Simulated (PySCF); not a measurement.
# Structure and vertical S1–T1 gap

Level of theory: PySCF, TDA CAM-B3LYP/aug-cc-pVDZ excited states, vertical, gas phase. Geometry: PBE0-D3(BJ)/def2-SVP.

Each molecule in one low-energy conformer.

Problem. How does the vertical S1–T1 gap change along this series?
- Cc1ccc(B(O)O)cc1 (H on C replaced by CH3)
- O=Cc1ccc(B(O)O)cc1 (H on C replaced by CHO)
- OB(O)c1ccc(F)cc1 (H on C replaced by F)

Solution. 
| molecule | S1 (eV) | S1 from | f(S1) | T1 (eV) | T1 from | S1 − T1 (eV) | S0–T1 spin-orbit coupling (cm⁻¹) | S1–T1 spin-orbit coupling (cm⁻¹) |
| --- | --- | --- | --- | --- | --- | --- | --- | --- |
| Cc1ccc(B(O)O)cc1 | 5.24 | HOMO−1→LUMO+1 / HOMO→LUMO+4 | 0.005 | 3.86 | HOMO→LUMO+1 | 1.38 | 0.07 | 0.11 |
| O=Cc1ccc(B(O)O)cc1 | 3.83 | HOMO−2→LUMO | 0.000 | 3.29 | HOMO−2→LUMO | 0.54 | 48.47 | 0.06 |
| OB(O)c1ccc(F)cc1 | 5.32 | HOMO→LUMO+4 / HOMO−1→LUMO+1 | 0.000 | 3.92 | HOMO→LUMO+1 | 1.40 | 0.00 | 0.05 |

The vertical S1–T1 gap is lowest for O=Cc1ccc(B(O)O)cc1 and highest for OB(O)c1ccc(F)cc1.

Time and hardware: 3 timed runs behind this (inputs of 16 to 19 atoms) took 49 s to 2.2 min of wall time each, on one thread of AMD EPYC 9R45 or Arm Neoverse V2. The hosts were shared with other jobs.
